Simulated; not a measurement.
Initial-state core-level shifts of neutral bohrium when its valence configuration changes from [Rn] 5f14 6d5 7s2. Calculated with a radial shooting solver on a logarithmic mesh with Libxc functionals: scalar-relativistic Kohn-Sham, PBE, spin-unpolarised, spherical densities, point nucleus. Shifts are changes of the shell-averaged eigenvalues in eV (positive: less bound).

valence,2s,4p,5d,6p
5f12 6d7 7s2,-15.100,-15.878,-13.433,-5.128
5f13 6d5 7s2 7p1,-11.250,-11.611,-10.462,-6.182
5f13 6d6 7s2,-7.449,-7.836,-6.688,-2.601
5f14 6d6 7s1,+1.210,+1.188,+1.204,+1.079
5f14 6d5 7s1 7p1,-2.095,-2.105,-2.099,-2.099
5f14 6d7,+2.230,+2.191,+2.224,+1.997
5f14 6d4.5 7s2 7p0.5,-1.788,-1.779,-1.782,-1.707
5f14 6d3 7s2 7p2,-7.226,-7.167,-7.173,-6.748
5f11.5 6d7.5 7s2,-18.999,-19.975,-16.826,-6.369

Cost: 10 timed runs behind this took 0.28 to 0.3 s of wall time each (median 0.29 s), on one thread (processor not recorded).
